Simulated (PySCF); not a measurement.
Isomers of C3H14N2SSi2, mass 166.042 u with the commonest isotopes. Computed with PBE0/pcSseg-1 in PySCF (dipole) on a GFN2-xTB geometry, gas phase. One conformer each, none proved a minimum here; rigid rotors.

Problem. Order these by rotational constant C, smallest first.
A. `[CH3:1][CH:2]([CH3:3])[NH:4][SiH2:5][NH:6][SiH2:7][SH:8]` with C1–C2–N4–Si5 152°, C2–N4–Si5–N6 -179°, N4–Si5–N6–Si7 -165°, Si5–N6–Si7–S8 179°, N6–Si7–S8–H -58°
B. `[CH3:1][S:2][Si@H:3]([CH2:4][CH2:5][NH2:6])[SiH2:7][NH2:8]` with C1–S2–Si3–C4 171°, S2–Si3–C4–C5 52°, Si3–C4–C5–N6 176°, C4–C5–N6–H 63° and -179°, S2–Si3–Si7–N8 163°
C. `[CH3:1][CH:2]([CH3:3])[SiH2:4][S:5][SiH:6]([NH2:7])[NH2:8]` with C1–C2–Si4–S5 -61°, C2–Si4–S5–Si6 -64°, Si4–S5–Si6–N7 69°, S5–Si6–N7–H 33° and 171°, S5–Si6–N8–H -67° and 66°

Solution. A (349.9 MHz), B (487.3 MHz), C (575.0 MHz).

Problem. Order these by dipole moment, largest first.
A. `[CH3:1][S:2][Si@H:3]([CH2:4][CH2:5][NH2:6])[SiH2:7][NH2:8]` with C1–S2–Si3–C4 171°, S2–Si3–C4–C5 52°, Si3–C4–C5–N6 176°, C4–C5–N6–H 63° and -179°, S2–Si3–Si7–N8 163°
B. `[CH3:1][CH:2]([CH3:3])[NH:4][SiH2:5][NH:6][SiH2:7][SH:8]` with C1–C2–N4–Si5 152°, C2–N4–Si5–N6 -179°, N4–Si5–N6–Si7 -165°, Si5–N6–Si7–S8 179°, N6–Si7–S8–H -58°
C. `[CH3:1][CH:2]([CH3:3])[SiH2:4][S:5][SiH:6]([NH2:7])[NH2:8]` with C1–C2–Si4–S5 -61°, C2–Si4–S5–Si6 -64°, Si4–S5–Si6–N7 69°, S5–Si6–N7–H 33° and 171°, S5–Si6–N8–H -67° and 66°

Solution. B (2.94 D), C (2.05 D), A (1.46 D).

Problem. Order these by out-of-plane moment Σ m c² = (Ia + Ib − Ic)/2, largest first.
A. `[CH3:1][CH:2]([CH3:3])[SiH2:4][S:5][SiH:6]([NH2:7])[NH2:8]` with C1–C2–Si4–S5 -61°, C2–Si4–S5–Si6 -64°, Si4–S5–Si6–N7 69°, S5–Si6–N7–H 33° and 171°, S5–Si6–N8–H -67° and 66°
B. `[CH3:1][S:2][Si@H:3]([CH2:4][CH2:5][NH2:6])[SiH2:7][NH2:8]` with C1–S2–Si3–C4 171°, S2–Si3–C4–C5 52°, Si3–C4–C5–N6 176°, C4–C5–N6–H 63° and -179°, S2–Si3–Si7–N8 163°
C. `[CH3:1][CH:2]([CH3:3])[NH:4][SiH2:5][NH:6][SiH2:7][SH:8]` with C1–C2–N4–Si5 152°, C2–N4–Si5–N6 -179°, N4–Si5–N6–Si7 -165°, Si5–N6–Si7–S8 179°, N6–Si7–S8–H -58°

Solution. A (76.28 u·Å²), C (44.67 u·Å²), B (25.92 u·Å²).

```csv
SMILES,point group,Ia (u·Å²),Ib (u·Å²),Ic (u·Å²),κ,μa (D),μb (D),μc (D)
CC(C)N[SiH2]N[SiH2]S,C1,155.96,1377.69,1444.31,-0.99,2.80,0.38,0.84
CC(C)[SiH2]S[SiH](N)N,C1,251.31,780.10,878.85,-0.90,0.70,1.87,0.49
CS[Si@H](CCN)[SiH2]N,C1,443.50,645.48,1037.15,-0.09,1.23,0.65,0.44
```

Run times: 3 timed runs behind this (PBE0/pcSseg-1 NMR shielding; inputs of 22 atoms) took 87 s to 2.5 min of wall time each, on one thread of Arm Neoverse N1 or Intel Xeon at 2.5 GHz. The hosts were shared with other jobs, which can slow a run.
